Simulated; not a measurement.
Species: the radium ion Ra2+. Configuration: [Rn]. All-electron calculation, scalar-relativistic Kohn-Sham, Slater X-alpha with alpha = 0.721, spin-unpolarised, spherical densities, finite nucleus; Fermi nuclear charge, rms radius 5.7211 fm. Program: a radial shooting solver on a logarithmic mesh with Libxc functionals.

Radial electron density D(r) = 4 pi r^2 rho(r):

| r (bohr) | D(r) (e/bohr) |
|---|---|
| 0.0008955 | 15.04 |
| 0.001034 | 18.32 |
| 0.001204 | 22.45 |
| 0.001391 | 27.10 |
| 0.001619 | 32.86 |
| 0.00187 | 39.20 |
| 0.002176 | 46.85 |
| 0.002513 | 55.02 |
| 0.002926 | 64.52 |
| 0.003379 | 74.21 |
| 0.003934 | 84.85 |
| 0.00458 | 95.49 |
| 0.005289 | 105.0 |
| 0.006158 | 113.8 |
| 0.007111 | 120.2 |
| 0.008279 | 124.4 |
| 0.009561 | 125.4 |
| 0.01113 | 123.5 |
| 0.01285 | 119.5 |
| 0.01496 | 114.5 |
| 0.01728 | 111.2 |
| 0.02012 | 111.5 |
| 0.02324 | 117.2 |
| 0.02705 | 129.3 |
| 0.03149 | 145.4 |
| 0.03637 | 160.3 |
| 0.04234 | 169.7 |
| 0.04889 | 169.0 |
| 0.05692 | 158.4 |
| 0.06574 | 144.4 |
| 0.07653 | 135.1 |
| 0.08838 | 137.7 |
| 0.1029 | 150.6 |
| 0.1188 | 161.6 |
| 0.1383 | 158.5 |
| 0.161 | 137.1 |
| 0.186 | 111.6 |
| 0.2165 | 96.95 |
| 0.2501 | 101.0 |
| 0.2911 | 112.2 |
| 0.3362 | 112.2 |
| 0.3914 | 94.08 |
| 0.452 | 68.68 |
| 0.5262 | 47.42 |
| 0.6077 | 37.79 |
| 0.7075 | 34.04 |
| 0.817 | 30.18 |
| 0.9512 | 23.59 |
| 1.107 | 16.59 |
| 1.279 | 11.79 |
| 1.489 | 8.900 |
| 1.719 | 7.163 |
| 2.002 | 5.419 |
| 2.312 | 3.680 |
| 2.691 | 2.057 |
| 3.108 | 0.9799 |
| 3.618 | 0.3572 |
| 4.178 | 0.1079 |
| 4.864 | 0.02285 |
| 5.618 | 0.003855 |
| 6.54 | 0.0004060 |

D(r) has 4 maxima, at r = 0.00933, 0.0451, 0.126, 0.313 bohr, and minima at 0.0186, 0.0797, 0.224 bohr, inside which lie 1.86, 10.89, 30.08 electrons.

Cost: the run behind this needed 0.19 s of wall time on one thread (processor not recorded).
